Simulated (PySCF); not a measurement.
**Polarisability and C₆ of Rn⁺ (radon, charge +1)**

[Xe] 4f14 5d10 6s2 6p5, 2P determinant. Calculation: PySCF 2.14, in ANO-RCC-VTZP (8s7p5d3f2g, 93 functions); the spin-free X2C one-electron Hamiltonian (Gaussian nucleus). Coupled (time-dependent) response in atomic units; α is the mean over directions. The basis has no added diffuse functions, which lowers α and C₆.

```
method  mean α (bohr³)         α xx, yy, zz  C₆ (like pair)  S(−4)
  TPSS           17.91  17.00, 18.36, 18.36           190.8  34.26
```

S(−4) is the Cauchy moment in α(ω) = α(0) + S(−4) ω² + …

Spin-orbit coupling is absent.

α(iu) at TPSS:

```json
{"u (hartree)": "0", "α(iu) (bohr³)": "17.91"}
{"u (hartree)": "0.0500", "α(iu) (bohr³)": "17.82"}
{"u (hartree)": "0.100", "α(iu) (bohr³)": "17.57"}
{"u (hartree)": "0.200", "α(iu) (bohr³)": "16.65"}
{"u (hartree)": "0.300", "α(iu) (bohr³)": "15.33"}
{"u (hartree)": "0.500", "α(iu) (bohr³)": "12.34"}
{"u (hartree)": "0.750", "α(iu) (bohr³)": "9.127"}
{"u (hartree)": "1.00", "α(iu) (bohr³)": "6.857"}
{"u (hartree)": "1.50", "α(iu) (bohr³)": "4.257"}
{"u (hartree)": "2.00", "α(iu) (bohr³)": "2.937"}
{"u (hartree)": "3.00", "α(iu) (bohr³)": "1.682"}
{"u (hartree)": "5.00", "α(iu) (bohr³)": "0.7796"}
```

A single London oscillator, α(iu) = α/(1 + u²/ω²), gives C₆ = (3/4) ω α². Matching the computed C₆ needs ω = 4 × 190.8 / (3 × 17.91²) = 0.793 hartree.

For an ion, C₆ is the dispersion term alone; charge-induced terms of lower order in 1/R come first.

The components differ because the open shell of this determinant is not spherical; for a pure term their mean is the scalar polarisability.

Spin-orbit coupling, absent here, splits the open shell strongly.
